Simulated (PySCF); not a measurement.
C2H4F2Ge (SMILES C=[CH][GeH]([F])[F]), singlet, at a GFN2-xTB geometry; PySCF with B3LYP/6-31G, IEF-PCM(tetrahydrofuran).

The PySCF input:
```python
from pyscf import gto, scf, dft, solvent

mol = gto.Mole()
mol.atom = '''
    Ge    0.28991053   -0.32902019    0.26422881
    F     0.57756647    1.23791782    0.96527667
    F     1.52858489   -0.39555320   -0.96148684
    C    -1.46151780   -0.29190802   -0.61924661
    C    -2.23018775    0.78378465   -0.61673532
    H     0.78905312   -1.30474136    1.29472973
    H    -1.75564168   -1.19170075   -1.13941832
    H    -1.93701810    1.68312427   -0.09714311
    H    -3.17865947    0.80942272   -1.13170687
'''
mol.basis = '6-31g'
mol.verbose = 4
mol.build()

mf = dft.RKS(mol)
mf.xc = 'b3lyp'
mf = mf.PCM()
mf.with_solvent.method = 'IEF-PCM'
mf.with_solvent.eps = 7.4257
mf.kernel()
```

Output, abridged:

```
PySCF version 2.14.0

[INPUT] verbose = 4
[INPUT] num. atoms = 9
[INPUT] num. electrons = 66
[INPUT] charge = 0
[INPUT] spin (= nelec alpha-beta = 2S) = 0
[INPUT] symmetry False subgroup None
[INPUT] Mole.unit = angstrom
[INPUT] Symbol           X                Y                Z      unit          X                Y                Z       unit  Magmom
[...]
nuclear repulsion = 382.293582781331
number of shells = 39
number of NR pGTOs = 194
number of NR cGTOs = 71
basis = 6-31g
ecp = {}

******** <class 'pyscf.solvent._attach_solvent.PCMRKS'> ********
method = PCMRKS
initial guess = minao
damping factor = 0
level_shift factor = 0
DIIS = <class 'pyscf.scf.diis.CDIIS'>
diis_start_cycle = 1
diis_space = 8
diis_damp = 0
SCF conv_tol = 1e-09
SCF conv_tol_grad = None
SCF max_cycles = 50
direct_scf = True
direct_scf_tol = 1e-13
XC library pyscf.dft.libxc version 7.1.2
    S. Lehtola, C. Steigemann, M. J. T. Oliveira, and M. A. L. Marques,  SoftwareX 7, 1–5 (2018)
XC functionals = b3lyp
    P. J. Stephens, F. J. Devlin, C. F. Chabalowski, and M. J. Frisch,  J. Phys. Chem. 98, 11623 (1994)
radial grids:
    Treutler-Ahlrichs [JCP 102, 346 (1995); DOI:10.1063/1.469408] (M4) radial grids

becke partition: Becke, JCP 88, 2547 (1988); DOI:10.1063/1.454033
pruning grids: <function nwchem_prune>
grids dens level: 3
symmetrized grids: False
atomic radii adjust function: <function treutler_atomic_radii_adjust>
small_rho_cutoff = 0
******** <class 'pyscf.solvent.pcm.PCM'> (In testing) ********

WARN: PCM is an experimental feature. It is still in testing.
Features and APIs may be changed in the future.

lebedev_order = 29 (302 grids per sphere)
eps = 7.4257
frozen = False
Set gradient conv threshold to 3.16228e-05
Initial guess from minao.
tot grids = 116632
PCM E_diel = -0.000574862116650177
Solvent Energy = -0.000574862116650177
init E= -2354.66788631323
[...]
PCM E_diel = -0.0184154555296385
Solvent Energy = -0.0184154555296385
cycle= 1 E= -2354.84706601474  delta_E= -0.179  |g|= 0.904  |ddm|= 2.82
[...]
PCM E_diel = -0.00253109171727933
Solvent Energy = -0.00253109171727933
cycle= 2 E= -2354.58685108386  delta_E= 0.26  |g|= 1.57  |ddm|= 2.11
[...]
PCM E_diel = -0.0113042129849714
Solvent Energy = -0.0113042129849714
cycle= 3 E= -2354.99685769172  delta_E= -0.41  |g|= 0.0931  |ddm|= 1.32
[...]
PCM E_diel = -0.0106161181904309
Solvent Energy = -0.0106161181904309
cycle= 4 E= -2354.99894220911  delta_E= -0.00208  |g|= 0.0424  |ddm|= 0.145
[...]
PCM E_diel = -0.010662517799634
Solvent Energy = -0.010662517799634
cycle= 5 E= -2354.99936549994  delta_E= -0.000423  |g|= 0.0138  |ddm|= 0.0435
[...]
PCM E_diel = -0.0106712822216357
Solvent Energy = -0.0106712822216357
cycle= 6 E= -2354.99941370422  delta_E= -4.82e-05  |g|= 0.00256  |ddm|= 0.0127
[...]
PCM E_diel = -0.010678585334728
Solvent Energy = -0.010678585334728
cycle= 7 E= -2354.99941517496  delta_E= -1.47e-06  |g|= 0.000554  |ddm|= 0.00209
[...]
PCM E_diel = -0.0106830456673564
Solvent Energy = -0.0106830456673564
cycle= 8 E= -2354.99941521358  delta_E= -3.86e-08  |g|= 0.000212  |ddm|= 0.000506
[...]
PCM E_diel = -0.010682777850658
Solvent Energy = -0.010682777850658
cycle= 9 E= -2354.99941522094  delta_E= -7.36e-09  |g|= 7.31e-05  |ddm|= 0.000219
[...]
PCM E_diel = -0.0106825614844638
Solvent Energy = -0.0106825614844638
cycle= 10 E= -2354.99941522177  delta_E= -8.34e-10  |g|= 9.13e-06  |ddm|= 6.07e-05
[...]
PCM E_diel = -0.010682427560747
Solvent Energy = -0.010682427560747
Extra cycle  E= -2354.99941522178  delta_E= -3.18e-12  |g|= 1.4e-05  |ddm|= 2.21e-05
converged SCF energy = -2354.99941522178
```
